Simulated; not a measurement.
The numbers below are computed, except where a source is named.
All-electron atom: Lu XV in [Kr] 4d10 4f10 5s0.5 6s0.5 (fractional occupations, a model configuration). Level of theory: scalar-relativistic Kohn-Sham, SOGGA, spin-polarised, spherical densities, point nucleus; open shells are filled with parallel spins first (spin-orbit coupling, left out, can overturn this in heavy ions) (a radial shooting solver on a logarithmic mesh with Libxc functionals).

Local quantities along the radius. ELF = 1/(1 + alpha^2) is the electron localisation function; alpha = (tau - tau_W)/tau_unif compares the Pauli kinetic energy density with that of the uniform gas (summed over spins); s = |grad rho|/(2 (3 pi^2)^(1/3) rho^(4/3)) is the reduced gradient; r v_xc is r times the local exchange-correlation potential of spin up (hartree bohr). tau is taken from the large components.

r (bohr)	ELF	alpha	s	r v_xc
0.00165	0.999	0.02616	0.6988	-0.1446
0.0022	0.999	0.02932	0.6360	-0.1746
0.002911	0.999	0.03429	0.5967	-0.2107
0.003852	0.998	0.04239	0.5763	-0.2537
0.005138	0.997	0.05674	0.5740	-0.3046
0.006798	0.993	0.08234	0.5901	-0.3583
0.009067	0.982	0.1351	0.6260	-0.4140
0.012	0.942	0.2477	0.6769	-0.4624
0.01587	0.797	0.5046	0.7228	-0.4990
0.02117	0.488	1.025	0.6900	-0.5243
0.02801	0.329	1.428	0.4950	-0.5592
0.03736	0.465	1.072	0.2987	-0.6608
0.04943	0.696	0.6605	0.3061	-0.7945
0.06541	0.722	0.6206	0.4213	-0.8827
0.08724	0.470	1.062	0.4796	-0.8980
0.1154	0.363	1.325	0.2861	-0.9469
0.154	0.642	0.7461	0.2412	-1.141
0.2037	0.702	0.6512	0.4386	-1.216
0.2695	0.325	1.442	0.5205	-1.110
0.3595	0.413	1.192	0.1690	-1.250
0.4756	0.719	0.6257	0.2961	-1.446
0.6344	0.636	0.7559	0.5910	-1.376
0.8394	0.323	1.448	1.038	-1.100
1.111	0.068	3.699	1.923	-0.7362
1.481	0.011	9.389	1.774	-0.4895
1.96	0.500	1.001	1.979	-0.5169
2.614	0.979	0.1462	6.540	-0.4427
3.459	0.996	0.06681	29.80	-0.1809

On this mesh the ELF has minima near r = 0.028, 0.100, 0.31, 1.5 bohr, which separate the shells, and maxima near 0.057 (0.74), 0.18 (0.72), 0.48 (0.72).

The run behind this took 0.35 s of wall time on one thread (processor not recorded).
